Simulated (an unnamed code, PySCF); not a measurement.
Gas-phase reaction (SMILES): NC=O + C (CH4) -> C=O (CH2O) [formaldehyde] + CN (CH5N) [methanamine]; bond separation energy.

Geometries: B3LYP-D3(BJ)/def2-TZVP minima from the unnamed code, one conformer each, not searched for the lowest. Correlated levels leave the core frozen unless marked. No spin-orbit coupling. No relativistic terms. Basis-set limits of correlation are two-point, X^-3; Hartree-Fock from the larger set. [CCSD(T)-MP2]/basis is that difference in the basis named. Thermal terms are rigid-rotor harmonic-oscillator values from B3LYP-D3(BJ) frequencies (PySCF) at 298.15 K and 1 atm. 1 Eh = 627.5095 kcal/mol.

```json
[
 {"species": "NC=O", "E, RI-MP2/CBS(aug-cc-pVTZ,aug-cc-pVQZ)+[CCSD(T)-MP2]/aug-cc-pVTZ (unnamed code) (Eh)": "-169.73284", "E, PBE/def2-TZVPD (unnamed code) (Eh)": "-169.77916", "H - E (Eh)": "0.04995", "G - E (Eh)": "0.02077"},
 {"species": "C (CH4)", "E, RI-MP2/CBS(aug-cc-pVTZ,aug-cc-pVQZ)+[CCSD(T)-MP2]/aug-cc-pVTZ (unnamed code) (Eh)": "-40.46129", "E, PBE/def2-TZVPD (unnamed code) (Eh)": "-40.46301", "H - E (Eh)": "0.04840", "G - E (Eh)": "0.02728"},
 {"species": "C=O (CH2O)", "E, RI-MP2/CBS(aug-cc-pVTZ,aug-cc-pVQZ)+[CCSD(T)-MP2]/aug-cc-pVTZ (unnamed code) (Eh)": "-114.39306", "E, PBE/def2-TZVPD (unnamed code) (Eh)": "-114.42020", "H - E (Eh)": "0.03033", "G - E (Eh)": "0.00552"},
 {"species": "CN (CH5N)", "E, RI-MP2/CBS(aug-cc-pVTZ,aug-cc-pVQZ)+[CCSD(T)-MP2]/aug-cc-pVTZ (unnamed code) (Eh)": "-95.75128", "E, PBE/def2-TZVPD (unnamed code) (Eh)": "-95.76633", "H - E (Eh)": "0.06816", "G - E (Eh)": "0.04085"}
]
```

**Question.** Work out ΔE and ΔH, ΔG, ΔS and the equilibrium constant at 298.15 K at the first level, then ΔH at the second.

**Answer.** 
1. ΔE = [(-114.39306) + (-95.75128)] - [(-169.73284) + (-40.46129)] = 0.04979 Eh = 31.2 kcal/mol at RI-MP2/CBS(aug-cc-pVTZ,aug-cc-pVQZ)+[CCSD(T)-MP2]/aug-cc-pVTZ.
2. The terms H - E add up to 0.00014 Eh, so ΔH = (0.04979 + (0.00014))×627.5095 = 31.3 kcal/mol.
3. The terms G - E add up to -0.00168 Eh, so ΔG = 30.2 kcal/mol, and ΔS = (0.00014 - (-0.00168))×627509.5/298.15 = 3.8 cal/(mol K).
4. log10 K = -ΔG/(RT ln 10) = -22.1, with RT ln 10 = 1.3642 kcal/mol.
5. At PBE/def2-TZVPD the same steps give ΔE = 34.9 and ΔH = 35.0 kcal/mol, a shift of +3.7 from the first level.
